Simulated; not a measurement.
Si8+, configuration [He] 2s1 2p(1/2: 2, 3/2: 1) (not the ground configuration). Method: Dirac Kohn-Sham, BLYP, spin-unpolarised, spherical densities, finite nucleus; Fermi nuclear charge, rms radius 3.1224 fm; computed with a radial shooting solver on a logarithmic mesh with Libxc functionals.

Radial electron density D(r) = 4 pi r^2 rho(r):

| r (bohr) | D(r) (e/bohr) |
|---|---|
| 0.008642 | 1.304 |
| 0.01056 | 1.841 |
| 0.01279 | 2.533 |
| 0.01562 | 3.484 |
| 0.01893 | 4.654 |
| 0.02312 | 6.164 |
| 0.02801 | 7.880 |
| 0.03421 | 9.874 |
| 0.04146 | 11.84 |
| 0.05063 | 13.69 |
| 0.06135 | 14.96 |
| 0.07494 | 15.43 |
| 0.0908 | 14.86 |
| 0.1109 | 13.24 |
| 0.1344 | 11.11 |
| 0.1641 | 8.997 |
| 0.1989 | 7.741 |
| 0.2429 | 7.539 |
| 0.2943 | 8.066 |
| 0.3595 | 8.490 |
| 0.4356 | 7.973 |
| 0.532 | 6.256 |
| 0.6446 | 4.011 |
| 0.7873 | 1.940 |
| 0.954 | 0.7158 |
| 1.165 | 0.1753 |
| 1.412 | 0.02986 |
| 1.724 | 0.002716 |

D(r) has 2 maxima, at r = 0.0743, 0.362 bohr, and minima at 0.228 bohr, inside which lie 2.32 electrons.

Run time: the run behind this needed 0.04 s of wall time on one thread (processor not recorded).
